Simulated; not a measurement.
One geometry of trans-Ti(THF)2Br4 (C8H16Br4O2Ti), several levels of theory.

```yaml
crystal:
  periodic: [false, false, false]
  atoms:
    - {symbol: Br, position_ang: [2.466596, -0.142358, 0.020601]}
    - {symbol: Br, position_ang: [-2.469401, 0.143380, -0.029166]}
    - {symbol: Br, position_ang: [0.128658, 2.385697, 0.666599]}
    - {symbol: Br, position_ang: [-0.131195, -2.389338, -0.660000]}
    - {symbol: C, position_ang: [0.888932, -0.090634, 3.027558]}
    - {symbol: C, position_ang: [0.255453, -0.506266, 4.347539]}
    - {symbol: C, position_ang: [-0.473322, -1.802934, 3.967563]}
    - {symbol: C, position_ang: [-1.040012, -1.466845, 2.595728]}
    - {symbol: C, position_ang: [0.943860, -0.029198, -3.012795]}
    - {symbol: C, position_ang: [0.394605, 0.467383, -4.342552]}
    - {symbol: C, position_ang: [-0.166997, 1.846837, -3.970672]}
    - {symbol: C, position_ang: [-0.799206, 1.583738, -2.611696]}
    - {symbol: O, position_ang: [-0.054349, -0.555949, 2.006754]}
    - {symbol: O, position_ang: [0.050976, 0.554186, -2.007197]}
    - {symbol: Ti, position_ang: [-0.001622, -0.000956, -0.000126]}
    - {symbol: H, position_ang: [1.010625, 1.000660, 2.883875]}
    - {symbol: H, position_ang: [1.859707, -0.591107, 2.826729]}
    - {symbol: H, position_ang: [1.013542, -0.644102, 5.142853]}
    - {symbol: H, position_ang: [-0.467850, 0.262329, 4.691273]}
    - {symbol: H, position_ang: [0.243181, -2.647685, 3.896178]}
    - {symbol: H, position_ang: [-1.268770, -2.087069, 4.683619]}
    - {symbol: H, position_ang: [-1.143672, -2.324768, 1.903200]}
    - {symbol: H, position_ang: [-2.005373, -0.919511, 2.638837]}
    - {symbol: H, position_ang: [0.919294, -1.127217, -2.870874]}
    - {symbol: H, position_ang: [1.967855, 0.339623, -2.792376]}
    - {symbol: H, position_ang: [1.179071, 0.507013, -5.123109]}
    - {symbol: H, position_ang: [-0.415708, -0.200126, -4.702926]}
    - {symbol: H, position_ang: [0.651663, 2.591069, -3.881149]}
    - {symbol: H, position_ang: [-0.904463, 2.233702, -4.700493]}
    - {symbol: H, position_ang: [-0.806783, 2.446771, -1.917842]}
    - {symbol: H, position_ang: [-1.825296, 1.163667, -2.675930]}
basis:
  gaussian: {orbitals: def2-TZVP, fitting: {mean_field: def2-universal-jkfit}, initial_orbitals: start.molden}
hamiltonian: {xc: pbe0, dispersion: d4}
scf: {omitted_lower_state_checks: [starts]}
output: {orbitals: {seedname: orbitals}}
```

The file start.molden holds the orbitals of an earlier run on this structure, at another level or in another basis.

```sh
$ dft run in.yaml --threads 2 --pin off --events-out ev --progress --plain --max-ram 22528MiB --backend cuda --devices 0, --max-vram 18GiB
```

Shortened log:

```
Functional definition: PBE0
2370 factors; integrals over basis functions are off by at most 8.7e-1 eV
mean field evaluation 1: about -315903.3058 eV, gradient 3.0e2 eV
mean field evaluation 2: about -315910.8900 eV, gradient 9.8e0 eV
mean field evaluation 4: about -315911.1169 eV, gradient 2.4e-1 eV
mean field evaluation 8: about -315911.1173 eV, gradient 8.2e-6 eV
mean field -315911.11725144 eV, -11609.5194267444 hartree, gradient 8.2e-6 eV, S^2 0.000000; 0 other end points of the search recorded, 0 dependent functions left out
reference -315911.11730124 eV, -11609.5194285745 hartree; 121, 121 occupied and 522, 522 virtual orbitals, 2370 factors
Total energy: -315912.22201679 eV, -11609.5600261222 hartree
Checks for a lower state left out: starts
```

Run time 4.6 s (2 threads of AMD EPYC 7R13 on a shared host and a share (18 GiB) of an NVIDIA H100 80GB HBM3), peak host memory 1.1 GiB.

First input, but with `gaussian: {orbitals: def2-SVP, initial_orbitals: start.molden}`, `hamiltonian: {xc: pbe, dispersion: d4}` (abridged; 3.4 s):

```
Functional definition: PBE
mean field -315849.34458079 eV, -11607.2493229690 hartree, gradient 9.7e-6 eV, S^2 0.000000
Total energy: -315850.59951282 eV, -11607.2954408702 hartree
Checks for a lower state left out: starts
```

As the first input, with `hamiltonian: {xc: pbe, dispersion: d4}`, `output: {forces: true, orbitals: {seedname: orbitals}}` (abridged; 5 s):

```
Functional definition: PBE
mean field -315900.02643430 eV, -11609.1118467322 hartree, gradient 1.7e-5 eV, S^2 0.000000
Total energy: -315901.28135369 eV, -11609.1579641689 hartree
Atom 0 force     0.096972    -0.004708     0.005063 eV/Å
Atom 1 force    -0.096892     0.003076     0.000016 eV/Å
Atom 2 force     0.009892     0.102924     0.031097 eV/Å
Atom 3 force    -0.009798    -0.103245    -0.029230 eV/Å
Atom 4 force     0.293576     0.163781     0.095570 eV/Å
Atom 5 force     0.024951     0.134576     0.236903 eV/Å
Atom 6 force    -0.034016    -0.237507     0.131157 eV/Å
Atom 7 force    -0.296199    -0.185100    -0.016188 eV/Å
Atom 8 force     0.271125    -0.199463    -0.090346 eV/Å
Atom 9 force     0.012654    -0.136211    -0.237597 eV/Å
Atom 10 force    -0.000527     0.240019    -0.130081 eV/Å
Atom 11 force    -0.271008     0.220530     0.011240 eV/Å
Atom 12 force     0.002616     0.032214    -0.115505 eV/Å
Atom 13 force    -0.004035    -0.032281     0.113180 eV/Å
Atom 14 force    -0.000052     0.001283    -0.003857 eV/Å
Atom 15 force    -0.055206    -0.323309     0.042574 eV/Å
Atom 16 force    -0.285433     0.119089     0.061764 eV/Å
Atom 17 force    -0.195945     0.025533    -0.234023 eV/Å
Atom 18 force     0.188142    -0.205285    -0.104629 eV/Å
Atom 19 force    -0.185829     0.232244     0.008729 eV/Å
Atom 20 force     0.206691     0.096959    -0.203878 eV/Å
Atom 21 force     0.050029     0.254597     0.206900 eV/Å
Atom 22 force     0.284175    -0.138675     0.003747 eV/Å
Atom 23 force    -0.010998     0.328023    -0.042511 eV/Å
Atom 24 force    -0.297101    -0.079828    -0.067607 eV/Å
Atom 25 force    -0.201844    -0.000090     0.230369 eV/Å
Atom 26 force     0.211186     0.178282     0.108966 eV/Å
Atom 27 force    -0.214657    -0.205549    -0.013579 eV/Å
Atom 28 force     0.187517    -0.123885     0.206928 eV/Å
Atom 29 force     0.020821    -0.258938    -0.207429 eV/Å
Atom 30 force     0.299193     0.100942     0.002253 eV/Å
Dipole moment:     0.000525    -0.000096     0.000835 e Å
Checks for a lower state left out: starts
```

The first input with `gaussian: {orbitals: def2-SVP, initial_orbitals: start.molden}`, `hamiltonian: {xc: pbe}`, `correlation: {method: rpa}` and without the key `output` (abridged; 7 s):

```
Functional definition: PBE
mean field -315849.34456360 eV, -11607.2493223371 hartree, gradient 2.4e-6 eV, S^2 0.000000
51 core orbitals not correlated: weight in the atoms' cores, before any rotation towards them, 1.000 or more for the frozen orbitals, at most 0.000 for the correlated occupied ones
Total energy: -315723.69766229 eV, -11602.6318838805 hartree
Checks for a lower state left out: starts
```

Geometry: PBE-D4/def2-SVP.

Correlated methods freeze 51 core orbitals; core or outer-core shells of Br, Ti are correlated, in sets that lack core-valence functions. Single mean-field runs in def2-TZVP are fitted with def2-universal-jkfit.
